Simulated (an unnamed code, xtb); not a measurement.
One start, two levels: C2H10Ge2 (intended: SMILES [CH3][GeH2][CH2][GeH3]), torsions set: C1-Ge2-C3-Ge4 = -60 deg, H5-C1-Ge2-C3 = 180 deg, Ge2-C3-Ge4-H12 = -60 deg.

```xyz
14

C      0.6176     0.9294     1.6546
Ge    -0.8336     0.9566     0.3604
C     -0.9577    -0.7672    -0.5321
Ge     0.7116    -1.1494    -1.4537
H      0.6829     1.9146     2.1597
H      1.5730     0.7164     1.1329
H      0.4235     0.1402     2.4095
H     -0.5737     2.0673    -0.6889
H     -2.1661     1.2432     1.0979
H     -1.7857    -0.7396    -1.2697
H     -1.1570    -1.5594     0.2183
H      0.9884    -0.0462    -2.5064
H      0.6067    -2.5261    -2.1580
H      1.8701    -1.1795    -0.4246
```
Charge 0, spin multiplicity 1.

With GFN2-xTB in xtb the first stationary point (minimum) lies 4.07 kcal/mol below the start; the intended bonds are there; point group C1.

Task: What does PBE0/def2-TZVP, restricted in the unnamed code give from the same start?

Result: The same connectivity: the first stationary point (minimum) lies 1.62 kcal/mol below the start; the intended bonds are there; point group C1.
Bond lengths (Å): C1–Ge2 1.955, C1–H5 1.091, C1–H6 1.091, C1–H7 1.091, Ge2–C3 1.961, Ge2–H8 1.544, Ge2–H9 1.544, C3–Ge4 1.955, C3–H10 1.093, C3–H11 1.093, Ge4–H12 1.539, Ge4–H13 1.540, Ge4–H14 1.540; angles (°): Ge2–C1–H5 110.3, Ge2–C1–H6 110.7, Ge2–C1–H7 110.3, H5–C1–H6 108.5, H5–C1–H7 108.5, H6–C1–H7 108.6, C1–Ge2–C3 111.0, C1–Ge2–H8 109.9, C1–Ge2–H9 109.6, C3–Ge2–H8 109.1, C3–Ge2–H9 109.2, H8–Ge2–H9 108.0, Ge2–C3–Ge4 114.9, Ge2–C3–H10 108.7 (the first ones only).  Bonds are judged by distance (1.2 times the sum of covalent radii, 1.32 for bridging hydrogen, 1.5 where pieces are held stiffly; atoms across a flat four-ring of two O, N, S or halogen bridges, and doubly bridged s-block atoms, are not joined).
